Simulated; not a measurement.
CH2GaNO⁺, that is GaH2(NCO) with one electron fewer. Total charge 1; doublet. Geometry B3LYP-D4/def2-SVP, that of the neutral singlet; atoms count from 1.

```xyz
6

Ga    0.274   -0.908   -0.878
H     0.523   -0.373   -2.322
H     0.302   -2.372   -0.345
N    -0.100    0.376    0.379
C    -0.369    1.224    1.187
O    -0.630    2.052    1.978
```

Q: Estimate the Mulliken populations from the PBE0/def2-TZVP orbitals of the program.

A: 
```json
{"atom": "Ga1", "charge (e)": "0.48", "spin (α − β)": "-0.02"}
{"atom": "H2", "charge (e)": "0.10", "spin (α − β)": "0.15"}
{"atom": "H3", "charge (e)": "0.10", "spin (α − β)": "0.15"}
{"atom": "N4", "charge (e)": "-0.14", "spin (α − β)": "0.48"}
{"atom": "C5", "charge (e)": "0.46", "spin (α − β)": "-0.11"}
{"atom": "O6", "charge (e)": "0.00", "spin (α − β)": "0.35"}
```
Mulliken values and Mayer orders depend strongly on the basis.

Q: Where does the spin sit?

A: Summed by element: Ga -0.02, H 0.30, N 0.48, C -0.11, O 0.35, of 1 unpaired in all. Largest on single atoms: N4 0.48, O6 0.35, H2 0.15.

Q: And the Mayer bond orders between bonded heavy atoms (over 0.3)?

A: Ga1–N4 0.97 (1.84 Å); N4–C5 1.78 (1.20 Å); C5–O6 2.11 (1.17 Å).
